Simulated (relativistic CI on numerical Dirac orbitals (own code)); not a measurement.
## Radial parameters of No60+

Computed by Dirac-Coulomb-Breit CI, KLI orbitals optimised for each configuration, QED by a radiative potential, unscaled Slater integrals (own radial code, finite nucleus).

Slater integrals F^k, G^k are unscaled and averaged over j, outside the closed core [Ar] 3d10; ζ comes from projecting the Hamiltonian with its Breit term on Σ l·s of the shell.

- 4s2.4p6.4d6: F^2(4d,4d) = 369640, F^4(4d,4d) = 251770, ζ(4d) = 312370 cm⁻¹; <r>(4d) = 0.2687, <r^2>(4d) = 0.08273 (bohr units).
- 4s2.4p6.4d5.4f: F^2(4d,4d) = 369460, F^4(4d,4d) = 251650, ζ(4d) = 312090, F^2(4d,4f) = 374420, F^4(4d,4f) = 242250, G^1(4d,4f) = 359110, G^3(4d,4f) = 254910, G^5(4d,4f) = 189540, ζ(4f) = 68291 cm⁻¹; <r>(4d) = 0.2688, <r^2>(4d) = 0.08283, <r>(4f) = 0.2458, <r^2>(4f) = 0.0681 (bohr units).
- 4s2.4p5.4d7: ζ(4p) = 2.7566e+06, F^2(4d,4d) = 369590, F^4(4d,4d) = 251730, F^2(4p,4d) = 369130, G^1(4p,4d) = 452540, G^3(4p,4d) = 290120, ζ(4d) = 311720 cm⁻¹; <r>(4p) = 0.267, <r^2>(4p) = 0.08125, <r>(4d) = 0.2687, <r^2>(4d) = 0.08275 (bohr units).

Problem. Give the Racah parameters of the d shell in 4s2.4p6.4d6.

Solution. B = F²/49 − 5F⁴/441 = 4689 cm⁻¹ and C = 35F⁴/441 = 19982 cm⁻¹.

Averages of the first 10 configurations, taken without configuration mixing, which lowers the lowest level and can move excited configurations by several eV; other configurations of the list can lie among them:

```csv
Configuration,Parity,States,Average energy above the lowest level (eV)
4s2.4p6.4d6,even,210,161.5
4s2.4p6.4d5.4f,odd,3528,548.4
4s2.4p5.4d7,odd,720,686.8
4s2.4p4.4d8,even,675,1217.2
4s.4p6.4d7,even,240,1232.8
4s.4p6.4d6.4f,odd,5880,1616.2
4p6.4d8,even,45,2311.6
4s2.4p6.4d5.5s,even,504,1288.2
4s.4p5.4d8,odd,540,1755.9
4s2.4p6.4d5.5d,even,2520,1766.7
```

Cost: the calculation behind this took 1.8 s of wall time on one thread (processor not recorded).
